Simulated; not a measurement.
Species: Po+. Configuration: [Hg] 6p2 5f1 (not the ground configuration).

Calculated with a radial shooting solver on a logarithmic mesh with Libxc functionals: scalar-relativistic Kohn-Sham, PBEsol, spin-polarised, spherical densities, finite nucleus; open shells are filled with parallel spins first (spin-orbit coupling, left out, can overturn this in heavy ions); Fermi nuclear charge, rms radius 5.5628 fm.

Energy parts (eV):
part                       energy
total                  -603517.06
kinetic                 686394.60
electron-nucleus      -1508932.31
Hartree                 229809.60
exchange-correlation    -10788.95

Orbitals (lengths in bohr, moments of r in powers of bohr; <r^-3> diverges for s and p1/2; r(max) is where P^2 peaks):
orbital	occ.	eigenvalue (eV)	<r>	r(max)	<r^2>	<r^-3>
1s up	1	-93193.19	0.01554	0.009484	0.0003358	-
1s down	1	-93193.15	0.01554	0.009484	0.0003358	-
2s up	1	-16833.28	0.06541	0.05527	0.005077	-
2s down	1	-16833.27	0.06541	0.05527	0.005077	-
2p up	3	-14369.31	0.05968	0.04623	0.004360	32550
2p down	3	-14369.28	0.05968	0.04623	0.004360	32550
3s up	1	-4095.996	0.1688	0.1559	0.03260	-
3s down	1	-4095.972	0.1688	0.1559	0.03260	-
3p up	3	-3394.142	0.1711	0.1565	0.03397	7621
3p down	3	-3394.116	0.1711	0.1565	0.03397	7621
3d up	5	-2698.052	0.1551	0.1275	0.02815	911.1
3d down	5	-2698.028	0.1551	0.1275	0.02815	911.1
4s up	1	-962.8742	0.3702	0.3497	0.1546	-
4s down	1	-962.8366	0.3702	0.3497	0.1546	-
4p up	3	-732.8254	0.3955	0.3697	0.1777	1901
4p down	3	-732.7850	0.3955	0.3697	0.1777	1901
4d up	5	-472.7415	0.4144	0.3749	0.1980	202.3
4d down	5	-472.6961	0.4144	0.3749	0.1980	202.4
4f up	7	-187.1647	0.4290	0.3344	0.2190	42.13
4f down	7	-187.1136	0.4290	0.3344	0.2190	42.13
5s up	1	-185.6884	0.8092	0.7528	0.7330	-
5s down	1	-185.5823	0.8092	0.7529	0.7329	-
5p up	3	-120.0761	0.9206	0.8391	0.9544	376.2
5p down	3	-119.9629	0.9200	0.8392	0.9526	376.4
5d up	5	-47.1113	1.173	0.9975	1.583	27.59
5d down	5	-46.8017	1.164	0.9965	1.557	27.90
5f up	1	-2.5864	7.186	6.857	60.40	0.05041
6s up	1	-30.2520	1.984	1.770	4.405	-
6s down	1	-28.7650	1.963	1.749	4.320	-
6p up	2	-17.6494	2.489	2.184	6.965	43.37
6p down	0	-15.8517	2.493	2.161	7.020	44.32

The highest occupied level is 5f up at -2.586 eV. The configuration is held as typed, so some empty levels lie below it. Spin moment in Bohr magnetons: 3. The spin density at the nucleus is -18.75 e/bohr^3 (1s -0.89, 2s 0.29, 3s 0.24, 4s 0.07, 5s 0.53, 6s -18.99).

Run on one thread of a shared host, so times are rough (AMD EPYC 7R43 64-Core Processor): 0.33 s of CPU time, 0.33 s wall, 16 iterations on 2360 mesh points.
